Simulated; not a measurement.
The same path of CH5BO3 + H2 (12 atoms, charge 0, multiplicity 1) was run 3 times with different band settings. Lost on the way: H6–H7. Made: B1–H7, O2–H6.

These are results of an electronic-structure code, RKS PBE-D4/STO-3G, not measurements.

Relaxed end points:

```xyz
12
Properties=species:S:1:pos:R:3
B -0.778 0.679 0.210
O 0.339 -0.070 -0.205
C 0.209 -1.525 -0.014
O -1.905 0.046 0.741
O -0.747 2.071 0.077
H 2.017 0.583 -0.669
H 2.687 0.852 -0.855
H 1.113 -1.998 -0.461
H 0.161 -1.800 1.068
H -0.699 -1.936 -0.515
H -2.567 0.804 0.951
H 0.170 2.295 -0.328
```

```xyz
12
Properties=species:S:1:pos:R:3
B 0.007 1.146 0.378
O 0.700 -0.286 -0.785
C 0.119 -1.578 -0.296
O -0.633 0.380 1.395
O -0.884 1.824 -0.479
H 1.651 -0.319 -0.380
H 1.097 1.542 0.638
H 0.883 -2.383 -0.273
H -0.298 -1.343 0.723
H -0.698 -1.851 -0.998
H -1.628 0.406 1.126
H -0.316 2.462 -1.048
```

Common settings: spring 5.0 eV/Å²; optimiser quadratic models (default); start path through a guess of the saddle point; force threshold 0.05 eV/Å; end points relaxed.

| run | movable images | climbing image | iteration limit |
| --- | --- | --- | --- |
| 1 | 9 | yes | 50 |
| 2 | 6 | no | 60 |
| 3 | 9 | yes | 6 |

**Question.** What does each run give, and how far can it be trusted?

**Answer.** Run 1: converged after 20 iterations, highest image 2.595 eV above the first end. Neighbouring images differ by up to 1.7 eV, so the band resolves the path poorly. A vibrational analysis at the climbing image gives one clearly imaginary mode, 1315i cm⁻¹: a first-order saddle point.
Run 2: converged after 15 iterations, highest image 1.630 eV above the first end. Neighbouring images differ by up to 1.5 eV, so the band resolves the path poorly. No image climbed, so the highest image needn't sit at the top of the path. A band with more images between the same ends climbed to 2.60 eV, so this one has probably stepped over the top.
Run 3: not converged after 6 iterations, highest image 2.353 eV above the first end. The band didn't meet its force threshold, so its energies are provisional: the largest band force was still 1.64 eV/Å, and over the last iterations the top moved between 2.35 and 2.83 eV.
The orbitals stay closed-shell, which can raise the energy where a bond breaks towards radicals; this wasn't checked here. Limits of this set-up: minimal basis.

Timing: 6 timed runs behind this (1 unconverged or failed) lasted 38 s to 9.6 min of wall time each (median 2.8 min), on one thread of Arm Neoverse N1. Of these: PBE-D4/STO-3G relaxation (2 runs, 12 atoms), 38 to 99 s each; PBE-D4/STO-3G vibrational analysis, 2.7 min; PBE-D4/STO-3G path search (2 runs, 12 atoms), 5 to 9.6 min each. Launch command: `dft run input.yaml --threads 1 --pin off --max-ram 2048MiB --backend cpu --events-out ev --progress --plain --runs-dir out`. Each time covers all that its run computed. The hosts were shared, so the times are rough. The program was a development build.
